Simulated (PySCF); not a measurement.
CHOS (SMILES O=C=[SH+]), charge +1, singlet, at a GFN2-xTB geometry.

Input for PySCF:
```python
from pyscf import gto, scf, dft, tdscf

mol = gto.M(
    atom='''
O    -0.341805    0.101021   -1.687045
C    -0.131217    0.040980   -0.583260
S     0.275850   -0.094739    0.974709
H    -0.891865    0.461767    1.400571
''',
    basis='6-31g*',
    charge=1,
    spin=0,
    verbose=3,
)

mf = dft.RKS(mol)
mf.xc = 'bhandhlyp'
mf.kernel()
td = mf.TDA()
td.nstates = 5
td.singlet = False
td.kernel()
td.analyze()
```

Q: Estimate the HOMO-LUMO gap that PySCF with BHANDHLYP/6-31G*, TDA triplets returns for this input.

A: 9.40 eV

Q: Give the lowest excitation energy found at the level BHANDHLYP/6-31G*, TDA triplets.

A: 4.96 eV

Q: Give the number of basis functions at the level BHANDHLYP/6-31G*, TDA triplets.

A: 48

Q: What is the computed total energy of the singlet ground state (BHANDHLYP/6-31G*)?

A: -511.6863 Eh

Q: Give the excitation energies found at the level BHANDHLYP/6-31G*, TDA triplets.

A: 4.96, 5.64, 6.74, 7.10, 8.07 eV

Q: Roughly what does it cost on one core?

A: roughly 18 core-seconds.
